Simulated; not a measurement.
Species: Db4+. Configuration: [Hg] 5f14 6p5.5 6d1 7p0.5 (fractional occupations, a model configuration). Calculated with a radial shooting solver on a logarithmic mesh with Libxc functionals: scalar-relativistic Kohn-Sham, MS2 meta-GGA, spin-polarised, spherical densities, finite nucleus; open shells are filled with parallel spins first (spin-orbit coupling, left out, can overturn this in heavy ions); meta-GGA in the generalised Kohn-Sham scheme; Fermi nuclear charge, rms radius 5.96 fm (estimated from 0.836 A^(1/3) + 0.57 fm). Some entries of the table are withheld. Estimate them.

| orbital | occ. | eigenvalue (eV) | r(max) (bohr) | <r> (bohr) |
|---|---|---|---|---|
| 1s up | 1 | -161758.4 | 0.006208 | 0.01105 |
| 1s down | 1 | -161758.4 | 0.006208 | 0.01105 |
| 2s up | 1 | -31975.55 | 0.03877 | 0.04632 |
| 2s down | 1 | -31975.52 | 0.03877 | 0.04632 |
| 2p up | 3 | -25060.40 | 0.03476 | 0.04520 |
| 2p down | 3 | -25060.35 | 0.03476 | 0.04520 |
| 3s up | 1 | -8441.835 | 0.1111 | 0.1202 |
| 3s down | 1 | -8441.807 | 0.1111 | 0.1202 |
| 3p up | 3 | -6574.662 | 0.1175 | 0.1278 |
| 3p down | 3 | -6574.632 | 0.1175 | 0.1278 |
| 3d up | 5 | -5280.120 | 0.09693 | 0.1173 |
| 3d down | 5 | -5280.079 | 0.09693 | 0.1173 |
| 4s up | 1 | -2350.524 | 0.2463 | 0.2571 |
| 4s down | 1 | -2350.462 | 0.2463 | 0.2571 |
| 4p up | 3 | -1743.986 | 0.2700 | 0.2833 |
| 4p down | 3 | -1743.935 | 0.2701 | 0.2833 |
| 4d up | 5 | -1249.291 | 0.2726 | 0.2926 |
| 4d down | 5 | -1249.232 | 0.2726 | 0.2926 |
| 4f up | 7 | -766.5071 | 0.2317 | 0.2806 |
| 4f down | 7 | -766.4487 | 0.2317 | 0.2806 |
| 5s up | 1 | -595.4470 | 0.4963 | 0.5160 |
| 5s down | 1 | -595.3427 | 0.4963 | 0.5161 |
| 5p up | 3 | -398.9730 | 0.5604 | 0.5894 |
| 5p down | 3 | -398.9140 | 0.5605 | 0.5894 |
| 5d up | 5 | -225.3970 | 0.6206 | 0.6744 |
| 5d down | 5 | -225.3124 | 0.6207 | 0.6740 |
| 6s up | 1 | -126.9171 | (1) | 1.107 |
| 6s down | 1 | -126.1977 | (2) | 1.104 |
| 6p up | 3 | -79.4140 | 1.241 | 1.377 |
| 6p down | 2.5 | -78.2860 | 1.237 | 1.371 |
| 5f up | 7 | -66.8954 | 0.7216 | 0.8899 |
| 5f down | 7 | -66.5344 | 0.7207 | 0.8852 |
| 6d up | 1 | -40.9220 | 1.652 | 1.912 |
| 6d down | 0 | -39.4094 | 1.641 | 1.901 |
| 7p up | 0.5 | -28.7596 | 2.908 | 3.096 |

Answer. 
(1) 6s up r(max) (bohr): 1.022
(2) 6s down r(max) (bohr): 1.021

Time and hardware: the calculation behind this took 0.42 s of wall time on one thread (processor not recorded).
